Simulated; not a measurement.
Reactions of CH₄OSSi, SMILES `CS[Si]O`.

Computed with an electronic-structure code on PBE0-D4/def2-TZVP structures; ΔE is electronic, products minus reactants. CCSD(T)/CBS is the MP2 limit (def2-TZVPP, def2-QZVPP) plus CCSD(T) − MP2 in def2-TZVPP, frozen cores. Small cases extrapolate CCSD(T) itself. Functionals use def2-TZVPP. Each species was taken in one conformer, which may not be the lowest.

| reaction | CCSD(T)/CBS(def2) (kJ/mol) |
| --- | --- |
| `CS[Si]O` + `OCO` → `COCO` + `O[Si]S` | 43 |
| `CS[Si]O` + `[BH2][AlH][OH]` → `[BH2][AlH][O]C` + `O[Si]S` | ? |
| `CS[Si]O` + silanol → `O[Si]O[SiH3]` + CH₃SH | -55 |
| `CS[Si]O` + HCl → `O[Si]Cl` + CH₃SH | -38 |

Q: Fill in the missing values. (Estimate.)

A: The calculation gave: `CS[Si]O` + `[BH2][AlH][OH]` → `[BH2][AlH][O]C` + `O[Si]S`: +63.4 kJ/mol.

Largest T1 diagnostic: 0.015, for `O[Si]S`.

Extrapolated directly: `CS[Si]O` + `OCO` → `COCO` + `O[Si]S`; `CS[Si]O` + HCl → `O[Si]Cl` + CH₃SH.

Wall times of runs on species here: PBE0-D4/def2-TZVP vibrational analysis (8 runs), 1.5 s to 2.2 min each. They ran on 2 to 4 threads of various AMD EPYC, Arm Neoverse and Intel Xeon processors (where recorded). Some shared hosts; development build.
